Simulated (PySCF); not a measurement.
```xyz
5
charge -1 multiplicity 1, angstrom
Ac    0.0000    0.0000    0.0000
H    -1.3270   -1.3270    1.3270
H     1.3270   -1.3270   -1.3270
H    -1.3270    1.3270   -1.3270
H     1.3270    1.3270    1.3270
```

Method: PBE0 in PySCF with Ac Stuttgart RSC 1997 with ECP60, H def2-TZVP; scalar-relativistic core potentials, no spin–orbit coupling; density-fitted integrals.

This geometry of AcH₄⁻ is a stationary point at this level.

Problem. What is the point group?

Solution. Td.

Problem. Is it a minimum?

Solution. Yes: all harmonic wavenumbers are real.

Problem. What are the dipole moment and the gap between the highest occupied and lowest empty levels?

Solution. 0.00 D about the centre of mass and 2.82 eV.

Problem. Give the ideal-gas entropy at 298.15 K and 1 bar by parts.

Solution. translation 176.7, rotation 61.0, vibration 19.4, spin 0.0; total 257.1 J/(mol K).

This need not be the most stable arrangement of these atoms. The lowest empty level of this anion is unbound, so it and the gap depend on the basis. The basis has no diffuse functions, which an anion would want. No spin–orbit coupling is included, which matters more the heavier the element.

Timing: the PySCF run behind this (5 atoms in its input) took 28 s on 4 threads of AMD EPYC 7B13 (Zen 3). The host was shared, so the time is rough.
